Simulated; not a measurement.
Lv, 116 electrons, occupied as [Rn] 5f14 6d10 7s2 7p4 (a chosen configuration; the ground configuration is not known).

All-electron calculation, scalar-relativistic Kohn-Sham, PBEsol, spin-unpolarised, spherical densities, finite nucleus; Fermi nuclear charge, rms radius 6.12 fm (estimated from 0.836 A^(1/3) + 0.57 fm). Program: a radial shooting solver on a logarithmic mesh with Libxc functionals.

Energy parts (eV):
| part | energy |
|---|---|
| total | -1405026.33 |
| kinetic | 1923447.47 |
| electron-nucleus | -3801590.94 |
| Hartree | 492701.73 |
| exchange-correlation | -19584.60 |

Orbitals (lengths in bohr, moments of r in powers of bohr; r(90%) holds 90 % of the orbital's charge):
orbital  occ.  eigenvalue (eV)  r(90%)      <r^4>      <r^2>       <r>
1s          2        -211930.2  0.0176  4.922e-08  0.0001234  0.009135
2s          2        -43949.38  0.0611  5.828e-06   0.001785   0.03843
2p          6        -32111.96  0.0654  7.701e-06   0.001944   0.03966
3s          2        -11890.97   0.149  0.0002098    0.01172    0.1009
3p          6        -8749.812   0.168  0.0003327    0.01456    0.1118
3d         10        -6985.359   0.160  0.0002726    0.01255    0.1037
4s          2        -3466.366   0.308   0.003894    0.05228    0.2151
4p          6        -2451.822   0.352   0.006670    0.06802    0.2447
4d         10        -1781.926   0.372   0.008146    0.07355    0.2531
4f         14        -1178.981   0.363   0.007228    0.06584    0.2393
5s          2        -938.7090   0.592    0.05461     0.1988    0.4216
5p          6        -597.4301   0.696     0.1038     0.2724    0.4928
5d         10        -349.8027   0.794     0.1736     0.3459    0.5530
6s          2        -191.1101    1.18     0.8580     0.7869    0.8411
5f         14        -125.8134   0.955     0.3603     0.4731    0.6400
6p          6         -94.4370    1.49      2.155      1.230     1.050
6d         10         -26.4126    2.06      8.009      2.249     1.405
7s          2         -21.5260    2.81      27.32      4.290     1.956
7p          4          -5.2388    4.53      184.9      10.55     3.033

The highest occupied level is 7p at -5.239 eV. The density falls to 0.001 e/bohr^3 at r = 4.90 bohr.

The calculation behind this took 0.22 s (wall time) on one thread (processor not recorded).
